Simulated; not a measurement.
Nudged elastic band run: ClF3H4NOTa

The input (input.yaml):

```yaml
crystal:
  periodic: [false, false, false]
  atoms:
    - { symbol: Ta, position_ang: [0.008286, -0.127592, 0.179919] }
    - { symbol: F, position_ang: [1.824908, 0.479253, 0.419187] }
    - { symbol: Cl, position_ang: [-0.539833, 0.178687, 2.450662] }
    - { symbol: F, position_ang: [0.45793, -0.804733, -1.542359] }
    - { symbol: F, position_ang: [-0.742617, 1.465215, -0.452579] }
    - { symbol: "N", position_ang: [-1.478037, -1.459387, 0.079986] }
    - { symbol: H, position_ang: [-2.099399, -1.714322, 0.844445] }
    - { symbol: H, position_ang: [-1.659741, -2.040526, -0.737003] }
    - { symbol: O, position_ang: [1.266239, -1.933169, 0.849795] }
    - { symbol: H, position_ang: [1.104509, -2.800937, 0.454093] }
    - { symbol: H, position_ang: [2.213554, -1.728891, 0.783855] }
basis:
  gaussian: { orbitals: def2-SVP }
hamiltonian:
  xc: b3lyp
  dispersion: d4
neb:
  order_check: false
  images: 5
  f_tol: 0.05
  max_iterations: 60
  final_atoms:
    - { symbol: Ta, position_ang: [-0.03395723, -0.56277276, 0.19834025] }
    - { symbol: F, position_ang: [2.21073357, 0.23063997, 0.28432252] }
    - { symbol: Cl, position_ang: [-0.60275549, -0.22054702, 2.4750412] }
    - { symbol: F, position_ang: [0.24351508, -0.91533503, -1.64311926] }
    - { symbol: F, position_ang: [-0.25413262, 1.27827916, -0.157486] }
    - { symbol: "N", position_ang: [-1.73428838, -1.50704948, -0.02438739] }
    - { symbol: H, position_ang: [-2.44437554, -1.62373975, 0.69420887] }
    - { symbol: H, position_ang: [-2.04232779, -1.86253317, -0.92825808] }
    - { symbol: O, position_ang: [1.35140974, -1.88450994, 0.71336315] }
    - { symbol: H, position_ang: [1.26857468, -2.73434919, 1.16185872] }
    - { symbol: H, position_ang: [2.39340299, -0.68448478, 0.55611701] }
  initial_path:
    images:
      - { positions_ang: [[0.008286, -0.127592, 0.179919], [1.824908, 0.479253, 0.419187], [-0.539833, 0.178687, 2.450662], [0.45793, -0.804733, -1.542359], [-0.742617, 1.465215, -0.452579], [-1.478037, -1.459387, 0.079986], [-2.099399, -1.714322, 0.844445], [-1.659741, -2.040526, -0.737003], [1.266239, -1.933169, 0.849795], [1.104509, -2.800937, 0.454093], [2.213554, -1.728891, 0.783855]] }
      - { positions_ang: [[0.02343487, -0.08776087, 0.11150978], [1.99318346, 0.28449389, 0.30232914], [-0.37495746, 0.13888103, 2.44770446], [0.34896707, -0.55673472, -1.67925304], [-0.77398713, 1.54420716, -0.33762636], [-1.35399245, -1.58305762, 0.04597286], [-2.0224703, -1.80018121, 0.79639777], [-1.41058431, -2.2213825, -0.73894024], [1.06274715, -1.91155863, 0.97436685], [0.75827922, -2.75013765, 0.62674989], [2.10517889, -1.54317089, 0.78078988]] }
      - { positions_ang: [[0.03858374, -0.04792973, 0.04310057], [2.16145892, 0.08973478, 0.18547128], [-0.21008191, 0.09907507, 2.44474692], [0.24000414, -0.30873643, -1.81614708], [-0.80535727, 1.62319931, -0.22267372], [-1.2299479, -1.70672823, 0.01195972], [-1.94554161, -1.88604043, 0.74835055], [-1.16142762, -2.40223901, -0.74087747], [0.85925531, -1.88994826, 1.0989387], [0.41204944, -2.6993383, 0.79940678], [1.99680377, -1.35745078, 0.77772475]] }
      - { positions_ang: [[0.05373261, -0.0080986, -0.02530865], [2.32973438, -0.10502432, 0.06861342], [-0.04520637, 0.0592691, 2.44178937], [0.1310412, -0.06073815, -1.95304112], [-0.8367274, 1.70219147, -0.10772107], [-1.10590335, -1.83039885, -0.02205341], [-1.86861291, -1.97189964, 0.70030332], [-0.91227094, -2.58309551, -0.74281471], [0.65576346, -1.86833789, 1.22351054], [0.06581966, -2.64853895, 0.97206367], [1.88842866, -1.17173066, 0.77465963]] }
      - { positions_ang: [[0.02450266, -0.19298999, 0.04924098], [2.29006744, 0.00686377, 0.14051645], [-0.23105608, -0.03400294, 2.45287332], [0.1685325, -0.34560377, -1.84973383], [-0.64252914, 1.56088737, -0.12430938], [-1.31536503, -1.72261573, -0.02283141], [-2.06053379, -1.85584634, 0.69827184], [-1.28895655, -2.34290806, -0.80462916], [0.88764555, -1.87372858, 1.05346141], [0.466738, -2.67714236, 1.03532869], [2.05675343, -1.00931537, 0.70181209]] }
      - { positions_ang: [[-0.00472728, -0.37788137, 0.12379062], [2.2504005, 0.11875187, 0.21241949], [-0.41690578, -0.12727498, 2.46395726], [0.20602379, -0.6304694, -1.74642655], [-0.44833088, 1.41958326, -0.14089769], [-1.52482671, -1.6148326, -0.0236094], [-2.25245466, -1.73979305, 0.69624035], [-1.66564217, -2.10272062, -0.86644362], [1.11952765, -1.87911926, 0.88341228], [0.86765634, -2.70574577, 1.09859371], [2.22507821, -0.84690008, 0.62896455]] }
      - { positions_ang: [[-0.03395723, -0.56277276, 0.19834025], [2.21073357, 0.23063997, 0.28432252], [-0.60275549, -0.22054702, 2.4750412], [0.24351508, -0.91533503, -1.64311926], [-0.25413262, 1.27827916, -0.157486], [-1.73428838, -1.50704948, -0.02438739], [-2.44437554, -1.62373975, 0.69420887], [-2.04232779, -1.86253317, -0.92825808], [1.35140974, -1.88450994, 0.71336315], [1.26857468, -2.73434919, 1.16185872], [2.39340299, -0.68448478, 0.55611701]] }
```

Launched with:

```bash
$ dft run input.yaml --threads 4 --pin off --max-ram 5120MiB --backend cpu --events-out ev --progress --plain --runs-dir out
```

Output, in part (warnings, iteration lines, the closing report on the highest movable image, with atoms numbered from 0):

```
NEB end point (image 0): max|allowed force component| = 1.815e-2 eV/Å (the criterion of neb.relax_end_points is 1.000e-2)
NEB end point (image 6): max|allowed force component| = 2.990e-2 eV/Å (the criterion of neb.relax_end_points is 1.000e-2)
NEB iter   1: max|band force component| = 5.508e0 eV/Å  barrier→ = 6.2587 eV  barrier← = 5.5712 eV  Δτ_max = 0.1976 Å  (227 SCF iters)
NEB iter   2: max|band force component| = 3.790e0 eV/Å  barrier→ = 3.6104 eV  barrier← = 2.9230 eV  Δτ_max = 0.2000 Å  (187 SCF iters)
NEB iter   3: max|band force component| = 4.095e0 eV/Å  barrier→ = 2.1224 eV  barrier← = 1.4349 eV  Δτ_max = 0.1005 Å  (175 SCF iters)
NEB iter   4: max|band force component| = 1.488e0 eV/Å  barrier→ = 1.6545 eV  barrier← = 0.9670 eV  Δτ_max = 0.1997 Å  (171 SCF iters)
NEB iter   5: max|band force component| = 1.390e0 eV/Å  barrier→ = 1.2969 eV  barrier← = 0.6094 eV  Δτ_max = 0.1987 Å  (167 SCF iters)
NEB iter   6: max|band force component| = 1.422e0 eV/Å  barrier→ = 0.9888 eV  barrier← = 0.3014 eV  Δτ_max = 0.0965 Å  (178 SCF iters)
NEB iter   7: max|band force component| = 1.566e0 eV/Å  barrier→ = 0.8269 eV  barrier← = 0.1394 eV  Δτ_max = 0.0475 Å  (161 SCF iters)
NEB iter   8: max|band force component| = 1.196e0 eV/Å  barrier→ = 0.7896 eV  barrier← = 0.1022 eV  Δτ_max = 0.0476 Å  (166 SCF iters)
NEB iter   9: max|band force component| = 1.162e0 eV/Å  barrier→ = 0.7850 eV  barrier← = 0.0976 eV  Δτ_max = 0.0950 Å  (166 SCF iters)
NEB iter  10: max|band force component| = 1.254e0 eV/Å  barrier→ = 0.7817 eV  barrier← = 0.0943 eV  Δτ_max = 0.1899 Å  (169 SCF iters)
NEB iter  11: max|band force component| = 1.419e0 eV/Å  barrier→ = 0.7588 eV  barrier← = 0.0713 eV  Δτ_max = 0.1958 Å  (173 SCF iters)
NEB iter  12: max|band force component| = 1.095e0 eV/Å  barrier→ = 0.7304 eV  barrier← = 0.0430 eV  Δτ_max = 0.1978 Å  (172 SCF iters)
NEB iter  13: max|band force component| = 8.117e-1 eV/Å  barrier→ = 0.7160 eV  barrier← = 0.0285 eV  Δτ_max = 0.1972 Å  (168 SCF iters)
NEB iter  14: max|band force component| = 5.239e-1 eV/Å  barrier→ = 0.7090 eV  barrier← = 0.0215 eV  Δτ_max = 0.1293 Å  (164 SCF iters)
NEB iter  15: max|band force component| = 4.516e-1 eV/Å  barrier→ = 0.7499 eV  barrier← = 0.0624 eV  CI = image 4  Δτ_max = 0.1492 Å  (162 SCF iters)
NEB iter  16: max|band force component| = 8.629e-1 eV/Å  barrier→ = 0.8111 eV  barrier← = 0.1236 eV  CI = image 4  Δτ_max = 0.0769 Å  (168 SCF iters)
NEB iter  17: max|band force component| = 6.341e-1 eV/Å  barrier→ = 0.7844 eV  barrier← = 0.0969 eV  CI = image 4  Δτ_max = 0.0761 Å  (164 SCF iters)
NEB iter  18: max|band force component| = 3.754e-1 eV/Å  barrier→ = 0.7657 eV  barrier← = 0.0783 eV  CI = image 4  Δτ_max = 0.0760 Å  (166 SCF iters)
NEB iter  19: max|band force component| = 2.630e-1 eV/Å  barrier→ = 0.7617 eV  barrier← = 0.0743 eV  CI = image 4  Δτ_max = 0.0773 Å  (165 SCF iters)
NEB iter  20: max|band force component| = 2.314e-1 eV/Å  barrier→ = 0.7590 eV  barrier← = 0.0715 eV  CI = image 4  Δτ_max = 0.0777 Å  (165 SCF iters)
NEB iter  21: max|band force component| = 2.134e-1 eV/Å  barrier→ = 0.7558 eV  barrier← = 0.0683 eV  CI = image 4  Δτ_max = 0.0779 Å  (166 SCF iters)
NEB iter  22: max|band force component| = 1.715e-1 eV/Å  barrier→ = 0.7520 eV  barrier← = 0.0645 eV  CI = image 4  Δτ_max = 0.0769 Å  (166 SCF iters)
NEB iter  23: max|band force component| = 9.460e-2 eV/Å  barrier→ = 0.7469 eV  barrier← = 0.0595 eV  CI = image 4  Δτ_max = 0.0772 Å  (167 SCF iters)
NEB iter  24: max|band force component| = 6.110e-2 eV/Å  barrier→ = 0.7429 eV  barrier← = 0.0554 eV  CI = image 4  Δτ_max = 0.0770 Å  (167 SCF iters)
NEB iter  25: max|band force component| = 1.212e-1 eV/Å  barrier→ = 0.7402 eV  barrier← = 0.0527 eV  CI = image 4  Δτ_max = 0.0386 Å  (166 SCF iters)
NEB iter  26: max|band force component| = 6.138e-2 eV/Å  barrier→ = 0.7386 eV  barrier← = 0.0511 eV  CI = image 4  Δτ_max = 0.0384 Å  (168 SCF iters)
NEB iter  27: max|band force component| = 3.649e-2 eV/Å  barrier→ = 0.7383 eV  barrier← = 0.0508 eV  CI = image 4  Δτ_max = 0.0000 Å  (331 SCF iters)
Total energy: -25823.72083304 eV, -949.0042366676 hartree
Atom 0 at    -0.021722    -0.494257     0.160054 Å, force    -0.000035     0.006099     0.005636 eV/Å
Atom 1 at     2.106036     0.172341     0.310836 Å, force     0.000571     0.026776    -0.016017 eV/Å
Atom 2 at    -0.496021    -0.308390     2.472464 Å, force    -0.001767    -0.004008    -0.001786 eV/Å
Atom 3 at     0.287169    -0.858188    -1.666193 Å, force     0.004650    -0.001575    -0.000271 eV/Å
Atom 4 at    -0.371743     1.328465    -0.140631 Å, force     0.000224    -0.002186     0.001739 eV/Å
Atom 5 at    -1.704705    -1.474854    -0.062327 Å, force    -0.001770    -0.006012    -0.001034 eV/Å
Atom 6 at    -2.402790    -1.633258     0.660916 Å, force    -0.000477     0.001901    -0.001283 eV/Å
Atom 7 at    -1.999285    -1.868897    -0.955373 Å, force     0.000973     0.003925     0.002690 eV/Å
Atom 8 at     1.398910    -1.917161     0.628965 Å, force    -0.020601    -0.007643    -0.011154 eV/Å
Atom 9 at     1.380566    -2.549349     1.358120 Å, force     0.007777    -0.001106     0.008265 eV/Å
Atom 10 at     2.179385    -0.882854     0.563171 Å, force     0.010456    -0.016172     0.013215 eV/Å
Dipole moment:    -0.281077    -0.819832     0.192736 e Å
```

It converged. A structure lower than the first end lies on the path between it and the top, so the climb from that side starts below the end, which may itself be a saddle point or a shallow side well. A vibrational analysis at the climbing image gives one clearly imaginary mode, 435i cm⁻¹: a first-order saddle point. The orbitals stay closed-shell, which can raise the energy where a bond breaks towards radicals; this wasn't checked here.

Final band (atoms are numbered from 1 in the order of the input):

| image | path coordinate (Å) | energy (eV) | O9–H11 (Å) | F2–H11 (Å) |
| --- | --- | --- | --- | --- |
| 0 | 0.00 | 0.00 | 0.97 | 2.27 |
| 1 | 0.66 | 0.00 | 0.97 | 2.36 |
| 2 | 1.32 | -0.01 | 0.97 | 2.17 |
| 3 | 1.98 | 0.13 | 0.99 | 1.74 |
| 4 | 2.63 | 0.74 | 1.30 | 1.09 |
| 5 | 2.91 | 0.70 | 1.51 | 0.99 |
| 6 | 3.18 | 0.69 | 1.60 | 0.97 |

The run took 7.8 min on 4 threads of Arm Neoverse V1, with other jobs on the host, peak memory 0.44 GiB.
